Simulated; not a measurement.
Reactions of C2H10N2Si (`CN[SiH2]NC`).

Calculated with an electronic-structure code (gas phase, PBE0-D4/def2-TZVP geometries, no zero-point term in ΔE). CBS: MP2 limit from def2 TZ/QZ plus the TZ coupled-cluster correction, frozen cores. DFT in def2-TZVPP. def2 core potentials past Kr. For Ga, Te outer-core shells are correlated without core-valence functions, which leaves a few kJ/mol of doubt a bond. Scalar relativity is left out up to krypton. Each species was taken in one conformer, which may not be the lowest.

```json
{"reaction": "`CN[SiH2]NC` + `N[SiH2][SiH](N)O` → `CN[SiH2][SiH2]N` + `CN[SiH](N)O`", "ωB97M-V (eV)": "-0.15", "CCSD(T)/CBS(def2) (eV)": "-0.15"}
{"reaction": "`CN[SiH2]NC` + `[SiH3][BH][GaH2]` → `CN[SiH2][GaH2]` + `CNB[SiH3]`", "ωB97M-V (eV)": "-1.14", "CCSD(T)/CBS(def2) (eV)": "-1.10"}
{"reaction": "`CN[SiH2]NC` + `C=[CH][GaH2]` → `CN[SiH2][GaH2]` + `C=CNC`", "ωB97M-V (eV)": "0.86", "CCSD(T)/CBS(def2) (eV)": "0.92"}
{"reaction": "`CN[SiH2]NC` + `O=CB(F)F` → `CN[SiH2]C=O` + `CNB(F)F`", "ωB97M-V (eV)": "-0.64", "CCSD(T)/CBS(def2) (eV)": "-0.62"}
{"reaction": "`CN[SiH2]NC` + `CB(N)CCl` → `CN[SiH2]CCl` + `CNB(C)N`", "ωB97M-V (eV)": "-0.24", "CCSD(T)/CBS(def2) (eV)": "-0.22"}
{"reaction": "`CN[SiH2]NC` + `C=NC[TeH]` → `C=N[SiH2]NC` + `CNC[TeH]`", "ωB97M-V (eV)": "0.31", "CCSD(T)/CBS(def2) (eV)": "0.33"}
```

Largest T1 diagnostic: 0.015, for `[SiH3][BH][GaH2]`.

Wall times of runs on species here: CCSD(T)/def2-TZVPP single point (18 runs), 4.3 s to 19 min each. They ran on 2 to 4 threads of various AMD EPYC, Arm Neoverse and Intel Xeon processors (where recorded), plus one NVIDIA H100 GPU for 2 of the runs. Some shared hosts and GPUs; development build.
